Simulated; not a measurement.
Problem. The einsteinium ion Es4+, 95 electrons, occupied as [Rn] 5f9 (the NIST ground configuration). Calculated with a radial shooting solver on a logarithmic mesh with Libxc functionals: Dirac Kohn-Sham, BLYP, spin-unpolarised, spherical densities, finite nucleus; open shells fill j = l - 1/2 first; Fermi nuclear charge, rms radius 5.85 fm (estimated from 0.836 A^(1/3) + 0.57 fm). Some entries of the table are withheld. Estimate them.

orbital  occ.  eigenvalue (hartree)  <1/r> (bohr^-1)
1s1/2       2             -5095.090              (1)
2s1/2       2             -980.5525            36.18
2p1/2       2             -949.4662            36.24
2p3/2       4             -745.5037            24.82
3s1/2       2             -254.4605            13.04
3p1/2       2                   (2)              (3)
3p3/2       4                   (4)              (5)
3d3/2       4             -169.0525            9.845
3d5/2       6             -159.7784            9.284
4s1/2       2             -68.75014            5.598
4p1/2       2             -61.98274              (6)
4p3/2       4             -49.04059              (7)
4d3/2       4             -38.31801            4.282
4d5/2       6             -36.00734            4.084
4f5/2       6             -21.87859            3.844
4f7/2       8             -21.24089            3.769
5s1/2       2             -17.04701            2.539
5p1/2       2             -14.26113            2.429
5p3/2       4             -10.92900            2.033
5d3/2       4              -6.83556            1.816
5d5/2       6              -6.33846            1.738
6s1/2       2              -3.73350            1.080
6p1/2       2              -2.87343           0.9715
6p3/2       4              -2.29558           0.8098
5f5/2       6              -1.85634            1.262
5f7/2       3              -1.78231            1.229

Solution. 
(1) 1s1/2 <1/r> (bohr^-1): 140.6
(2) 3p1/2 eigenvalue (hartree): -239.9233
(3) 3p1/2 <1/r> (bohr^-1): 12.97
(4) 3p3/2 eigenvalue (hartree): -192.0329
(5) 3p3/2 <1/r> (bohr^-1): 9.941
(6) 4p1/2 <1/r> (bohr^-1): 5.494
(7) 4p3/2 <1/r> (bohr^-1): 4.455

Cost: the run behind this took 0.18 s on one thread (processor not recorded).
